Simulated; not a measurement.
One change: `C=[CH][Al]([OH])[OH]` becomes `C#[C][Al]([OH])[OH]`.

PBE0-D4/def2-TZVP geometries, multiplicity 1. Each molecule was computed in one conformer, which needn't be the lowest.

```csv
property,`C=[CH][Al]([OH])[OH]`
HOMO–LUMO gap (B3LYP/def2-TZVPP) / eV,6.80
LUMO energy (PBE0/def2-TZVPP) / eV,-0.81
LUMO energy (B3LYP/def2-TZVPP) / eV,-1.03
HOMO–LUMO gap (PBE/def2-TZVPP) / eV,5.20
LUMO energy (PBE/def2-TZVPP) / eV,-1.75
HOMO energy (B3LYP/def2-TZVPP) / eV,-7.84
```

(1) What does the change do to each property? (Estimate.)

Answers

(1) The calculation gave: 
```
                             property  `C#[C][Al]([OH])[OH]`  shift
HOMO–LUMO gap (B3LYP/def2-TZVPP) / eV                   7.17   0.37
   LUMO energy (PBE0/def2-TZVPP) / eV                  -0.64   0.17
  LUMO energy (B3LYP/def2-TZVPP) / eV                  -0.86   0.17
  HOMO–LUMO gap (PBE/def2-TZVPP) / eV                   5.56   0.36
    LUMO energy (PBE/def2-TZVPP) / eV                  -1.49   0.26
  HOMO energy (B3LYP/def2-TZVPP) / eV                  -8.04  -0.20
```

With PBE0 the HOMO falls by 0.21 eV and the LUMO rises by 0.17 eV, so the gap widens by about 0.38 eV. PBE moves the HOMO by -0.11 eV and ωB97M-V by -0.24 eV.

B3LYP here is the variant with VWN-RPA as its local correlation; programs differ in this.

Positive LUMOs are unbound, so they and the gaps depend on the basis.

Wall-clock times of runs on species here (8 to 10 atoms): PBE0-D4/def2-TZVPP single point (2 runs), 2.5 to 3.2 s each on 2 to 4 threads; B97M-V/def2-TZVPP single point, 8.5 s on 2 threads; PBE0-D4/def2-TZVP relaxation (2 runs), 22 to 27 s each on 2 to 4 threads; PBE0-D4/def2-TZVP vibrational analysis, 2.2 min on 2 threads. They ran on Arm Neoverse V1 or Intel Xeon Platinum 8259CL. The hosts were shared, and the program was a development build.
